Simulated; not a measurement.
`CO[CH2][AlH][GaH2]` + NH₃ → `[NH2][GaH2]` + `CO[CH2][AlH2]` at 400 K and 1 bar (cleavage of the Ga–Al bond).

Program: an electronic-structure code. Geometries: PBE0-D4/def2-TZVP. ΔE: electronic, gas phase. CCSD(T)/CBS is the MP2 limit (def2-TZVPP, def2-QZVPP) plus CCSD(T) − MP2 in def2-TZVPP, frozen cores. This one scheme is used for every species. For Ga outer-core shells are correlated without core-valence functions, which leaves a few kJ/mol of doubt a bond. Scalar relativity is left out up to krypton. Each species was taken in one conformer, which may not be the lowest. Close contacts that the SMILES don't draw, and that count in the energies: Ga···O 2.22 Å in `CO[CH2][AlH][GaH2]`.

```tsv
species	CCSD(T)/CBS energy (Eh)	H − E (kJ/mol)	S (J/(mol·K))
`CO[CH2][AlH][GaH2]`	-2321.99737	276.4	425.5
NH₃	-56.50880	104.2	203.1
`[NH2][GaH2]`	-1981.05479	122.4	284.4
`CO[CH2][AlH2]`	-397.45414	245.9	363.1
```

H − E and S are ideal-gas, rigid-rotor, harmonic terms from PBE0-D4/def2-TZVP, for one conformer and one mirror image of each species. 1 Eh = 2625.50 kJ/mol, R = 8.31446 J/(mol·K).

Question: By hand: ΔE, ΔH, ΔS and ΔG.

Answer: ΔE = (-1981.05479) + (-397.45414) − (-2321.99737) − (-56.50880) = -0.00276 Eh = -7.2 kJ/mol. Δ(H − E) = 122.4 + 245.9 − 276.4 − 104.2 = -12.3, so ΔH = -19.5 kJ/mol. ΔS = 284.4 + 363.1 − 425.5 − 203.1 = 18.9 J/(mol·K). ΔG = -19.5 − 400 × (18.9)/1000 = -27.1 kJ/mol.

Question: By hand: the equilibrium constant, and the temperature at which ΔG would vanish if ΔH and ΔS stayed fixed.

Answer: log₁₀ K = −ΔG/(RT ln 10) = 3.5. ΔH and −TΔS have one sign here, so there is no such temperature.

TΔS isn't small against ΔH here. A doubt of 5 kJ/mol in ΔE shifts log₁₀ K by 0.7 here. Other conformers and mirror images would add mixing entropy, several J/(mol·K) or more a flexible species. These are equilibria of isolated gas molecules and say nothing of rates. Largest T1 diagnostic: 0.014 (customary marks: 0.02 for closed shells, 0.045 for open ones).

Wall times of runs on species here (4 to 13 atoms): PBE0-D4/def2-TZVPP single point (4 runs), 0.45 to 4.2 s each on 2 to 4 threads, plus one NVIDIA H100 GPU for one of the runs; PBE0-D4/def2-TZVP vibrational analysis (4 runs), 7.5 s to 3.2 min each on 2 to 4 threads, plus one NVIDIA H100 GPU for one of the runs. They ran on various AMD EPYC and Arm Neoverse processors. The hosts and some GPUs were shared, and the program was a development build.
